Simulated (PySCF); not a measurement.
C3H6O2Si, SMILES C=C1OC([SiH3])O1.

Geometry optimised at PBE0-D3(BJ)/def2-SVP. The structure was generated by enumeration, and PubChem lists no compound with its InChIKey, so it may never have been made.

Vertical ionisation energy (IE) and electron affinity (EA) in eV. Rows of orbital energies are one-electron estimates. Where ΔSCF, EOM or ADC give a negative EA the extra electron is unbound and the value depends on the basis.

```tsv
level	IE	EA
−ε(HOMO), −ε(LUMO), M06-2X/def2-TZVP (PySCF)	7.50	-0.97
−ε(HOMO), −ε(LUMO), PBE/def2-TZVP (PySCF)	5.09	0.73
```
